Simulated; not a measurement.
Consider the isomerisation: `[SiH3]O[CH2][SnH3]` → `[CH3][SnH2][SiH2]O`.

Program: an electronic-structure code. Geometries: PBE0-D4/def2-TZVP. ΔE: electronic, gas phase. CCSD(T)/CBS is the MP2 limit (def2-TZVPP, def2-QZVPP) plus CCSD(T) − MP2 in def2-TZVPP, frozen cores. Functionals use def2-TZVPP. def2 core potentials past Kr. For Sn outer-core shells are correlated without core-valence functions, which leaves a few kJ/mol of doubt a bond. Each species was taken in one conformer, which may not be the lowest.

```
          level  ΔE (kcal/mol)
         PBE-D4          -32.3
        PBE0-D4          -32.6
        ωB97X-V          -29.7
         B2PLYP          -30.9
  HF/def2-TZVPP          -27.9
CCSD/def2-TZVPP          -30.4
   HF/CBS(def2)          -27.8
  MP2/CBS(def2)          -34.5
```

Question: What does CCSD(T)/CBS give? (An estimate is asked.)

Answer: The calculation gave: -32.6 kcal/mol. The listed levels differ from it by 0.3, 0.0, 2.9, 1.7, 4.7, 2.2, 4.8, -1.9 kcal/mol.

Largest T1 diagnostic among the species: 0.013.

In def2-TZVPP, CCSD(T) changes the Hartree–Fock value by −2.6 kcal/mol (the triples alone add −0.1 kcal/mol) and MP2 changes it by −4.5 kcal/mol.

CCSD(T)/CBS has its own doubt, a few kJ/mol and more with outer-core shells, so smaller differences from it don't rank the levels.

Wall-clock times of runs on species here (12 atoms): PBE-D4/def2-TZVPP single point (2 runs), 2 to 2.8 s each; CCSD(T)/def2-TZVPP single point (2 runs), 2.3 to 4.3 min each. They ran on 4 threads of Arm Neoverse V1 or Intel Xeon Platinum 8488C. The hosts were shared, so the times are rough. The program was a development build.
